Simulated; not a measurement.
Consider the substitution at a C–O bond: `C[O][Ti]([F])([F])[SeH]` + `O[SiH2]N[SiH2]Cl` → `CO[SiH2]N[SiH2]Cl` + `[OH][Ti]([F])([F])[SeH]`.

Gas-phase electronic energies from the program, PBE0-D4/def2-TZVP geometries. CBS: MP2 limit from def2 TZ/QZ plus the TZ coupled-cluster correction, frozen cores. DFT in def2-TZVPP. For Se, Ti outer-core shells are correlated without core-valence functions, which leaves a few kJ/mol of doubt a bond. Scalar relativity is left out up to krypton. Each species was taken in one conformer, which may not be the lowest.

Is it downhill or uphill in electronic energy at CCSD(T)/CBS, and by how much? (Best estimate.)

The program gave: Uphill: ΔE = +4.8 kcal/mol.

What do these levels give: r2SCAN-D4, PBE0-D4, ωB97M-V, HF/def2-TZVPP, CCSD/def2-TZVPP, CCSD(T)/def2-TZVPP? (An estimate is asked.)

The calculation gave: r2SCAN-D4 4.4, PBE0-D4 4.2, ωB97M-V 3.4, HF/def2-TZVPP 4.6, CCSD/def2-TZVPP 4.7, CCSD(T)/def2-TZVPP 5.1 kcal/mol.

Largest T1 diagnostic among the species: 0.023, so the coupled-cluster value is less sure than usual.

The D4 term adds −1.3 kcal/mol with B3LYP and −0.8 kcal/mol with PBE0; it sums over pairs of atoms, weighted by their polarisabilities, and B3LYP, whose exchange is more repulsive, gets the larger term.

B3LYP here is the variant with VWN-RPA as its local correlation; programs differ in this.

Wall-clock times of runs on species here (7 to 14 atoms): PBE0-D4/def2-TZVPP single point (4 runs), 1.9 to 6 s each on 2 to 4 threads, plus one NVIDIA H100 GPU for 2 of the runs; PBE0-D4/def2-TZVP relaxation (4 runs), 39 s to 2 min each on 2 to 4 threads, plus one NVIDIA H100 GPU for 3 of the runs. They ran on AMD EPYC 7R13 or Intel Xeon at 2.8 GHz. The hosts and some GPUs were shared, so the times are rough. The program was a development build.
